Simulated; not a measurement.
Reactions of C₂HClF₂Si (`C#C[Si](F)(F)Cl`).

Isolated molecules relaxed with PBE0-D4/def2-TZVP; ΔE leaves out vibrations. CCSD(T)/CBS adds triple-zeta CCSD(T) − MP2 to the extrapolated MP2 energy (def2 sets, frozen cores). This one scheme is used for every species, atoms too. No spin–orbit coupling; open shells (•) take unrestricted orbitals. Spin–orbit coupling would lower the free atoms: a little for Cl. def2 core potentials past Kr. For I, Se, Sn outer-core shells are correlated without core-valence functions, so the limit isn't a true one: a few kJ/mol of doubt a bond, and 10 to 20 or more in all where bonds break to atoms. Scalar relativity is left out up to krypton. Each species was taken in one conformer, which may not be the lowest.

```tsv
reaction	CCSD(T)/def2-SVP (kcal/mol)	CCSD/CBS(def2) (kcal/mol)
`C#C[Si](F)(F)Cl` + `[F][SnH2][I]` → `F[Si](F)(Cl)I` + `C#[C][SnH2][F]`	17.4	15.6
`C#C[Si](F)(F)Cl` + CH₃NH₂ → `C#CNC` + `F[SiH](F)Cl`	16.0	20.3
`C#C[Si](F)(F)Cl` → Cl• + `C#C[Si](F)F`•	110.9	118.7
`C#C[Si](F)(F)Cl` + `O[SiH3]` → `F[Si](F)(Cl)O[SiH3]` + `C#C`	-21.9	-23.8
`C#C[Si](F)(F)Cl` + HCl → `F[Si](F)(Cl)Cl` + `C#C`	-11.4	-13.1
`C#C[Si](F)(F)Cl` + `C[SeH]` → `C#C[Se]C` + `F[SiH](F)Cl`	16.3	16.2
`C#C[Si](F)(F)Cl` + H₂S → `F[Si](F)(S)Cl` + `C#C`	-2.1	-4.1
`C#C[Si](F)(F)Cl` → `F[Si]Cl` + `C#CF`	102.5	115.1
`C#C[Si](F)(F)Cl` + H₂ → `C#C[SiH](F)F` + HCl	15.8	18.2
`C#C[Si](F)(F)Cl` + HCl → `C#C[Si](F)(Cl)Cl` + H–F	12.5	12.8
```

Problem. Give the CCSD(T)/CBS values in the same order. (An estimate is asked.)

Solution. The calculation gave: 15.1, 20.5, 120.9, -22.9, -12.9, 15.8, -4.2, 114.9, 19.2, 12.0 kcal/mol.

Largest T1 diagnostic: 0.017, for `C#C[Si](F)F`•.

Wall-clock times of runs on species here (2 to 9 atoms): CCSD(T)/def2-SVP single point (23 runs), 0.1 to 8.5 s each on 2 to 4 threads; PBE0-D4/def2-TZVP vibrational analysis (23 runs), 0.15 s to 3.2 min each on 2 to 4 threads, plus one NVIDIA H100 GPU for one of the runs. They ran on various AMD EPYC, Arm Neoverse and Intel Xeon processors (where recorded). Some hosts and some GPUs were shared, so the times are rough. The program was a development build.
